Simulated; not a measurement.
A geometry relaxed with PBE0-D3(BJ)/def2-SVP, charge 0, multiplicity 1:

```xyz
5

Ge     0.0000     0.0000     0.0000
H     -0.8804    -0.5203    -1.1471
H      0.3074     1.4888    -0.2250
H      1.3149    -0.7945     0.0374
H     -0.7418    -0.1740     1.3346
```

**Question.** Write the SMILES and the bond lengths and angles.

**Answer.** `[GeH4]`
Bond lengths (Å): Ge1–H2 1.537, Ge1–H3 1.537, Ge1–H4 1.537, Ge1–H5 1.537. Angles (°): H2–Ge1–H3 109.5, H2–Ge1–H4 109.5, H2–Ge1–H5 109.5, H3–Ge1–H4 109.5, H3–Ge1–H5 109.5, H4–Ge1–H5 109.5.
